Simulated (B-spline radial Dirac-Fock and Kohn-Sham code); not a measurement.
# X-ray scattering factor of Fr⁵⁰⁺

System: francium as Fr⁵⁰⁺, 1s2 2s2 2p6 3s2 3p6 3d10 4s2 4p6 4d1.

Model: relativistic Hartree-Fock (Dirac-Fock) wave functions, averaged over the configuration. Program: a radial finite-basis atomic code. f₀ is the Fourier transform of the spherical electron density, S the Waller-Hartree incoherent function, and s = sin θ/λ. The electron scattering factor follows from the Mott-Bethe formula f_e = 0.023934 Å⁻¹·(Z − f₀)/s².

```
s (Å⁻¹)      f₀       S  f_e (Å)
      0  37.000   0.000        –
   0.05  36.970   0.028  478.963
    0.1  36.882   0.113  119.952
   0.15  36.736   0.254   53.468
    0.2  36.532   0.447   30.197
   0.25  36.274   0.690   19.425
    0.3  35.963   0.981   13.573
   0.35  35.601   1.313   10.042
    0.4  35.192   1.685    7.750
   0.45  34.739   2.089    6.177
    0.5  34.245   2.523    5.051
    0.6  33.151   3.458    3.580
    0.7  31.941   4.455    2.689
    0.8  30.650   5.481    2.107
    0.9  29.308   6.514    1.705
      1  27.947   7.536    1.413
    1.1  26.594   8.536    1.195
    1.2  25.270   9.507    1.026
    1.4  22.782  11.350    0.784
    1.6  20.572  13.048    0.621
    1.8  18.665  14.595    0.505
      2  17.035  15.986    0.419
    2.5  13.847  18.868    0.280
      3  11.372  21.191    0.201
    3.5   9.323  23.202    0.152
      4   7.702  24.963    0.119
      5   5.726  27.798    0.078
      6   4.807  29.865    0.055
```

f₀ starts at the number of electrons, 37, and has fallen to half at s ≈ 1.82 Å⁻¹. The sum of ⟨r²⟩ over the electrons is 1.605 bohr². For an ion f_e diverges as s goes to zero, because of the net charge.

Values without a named source are computed, but for edge energies of neutral atoms, which are taken from tables.
